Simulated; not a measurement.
Results of a calculation; reference values are marked as such.
All-electron atom: Cn in [Rn] 5f14 6d10 7s2 (a chosen configuration; the ground configuration is not known).

Level of theory: scalar-relativistic Kohn-Sham, PBEsol, spin-polarised, spherical densities, finite nucleus; Fermi nuclear charge, rms radius 6.07 fm (estimated from 0.836 A^(1/3) + 0.57 fm) (a radial shooting solver on a logarithmic mesh with Libxc functionals).

Energy parts (eV):
part                       energy
total                 -1276178.27
kinetic                1688368.10
electron-nucleus      -3401200.24
Hartree                 454952.82
exchange-correlation    -18298.94

Orbitals (lengths in bohr, moments of r in powers of bohr; r(max) is where P^2 peaks):
orbital,occ.,eigenvalue (eV),r(max)
1s,2,-192087.0,0.005273
2s,2,-39096.95,0.03431
2p,6,-29384.17,0.03185
3s,2,-10470.96,0.09937
3p,6,-7879.901,0.1080
3d,10,-6304.272,0.08951
4s,2,-2983.538,0.2203
4p,6,-2145.186,0.2468
4d,10,-1545.908,0.2496
4f,14,-989.3023,0.2102
5s,2,-768.7961,0.4390
5p,6,-489.6719,0.5033
5d,10,-271.6939,0.5538
5f,14,-72.5229,0.6128
6s,2,-135.7464,0.8713
6p,6,-61.2093,1.060
6d,10,-8.1249,1.392
7s,2,-9.3184,2.070

The highest occupied level is 6d at -8.125 eV. The electron density at the nucleus is 4.048e+07 e/bohr^3 (large components only). The density falls to 0.001 e/bohr^3 at r = 4.28 bohr. Summed over all electrons, <r^2> = 77.96 bohr^2, which gives a Langevin (diamagnetic) susceptibility term of -61.7 x 10^-6 cm^3/mol.

Timing: the calculation behind this needed 0.48 s of wall time on one thread (processor not recorded).
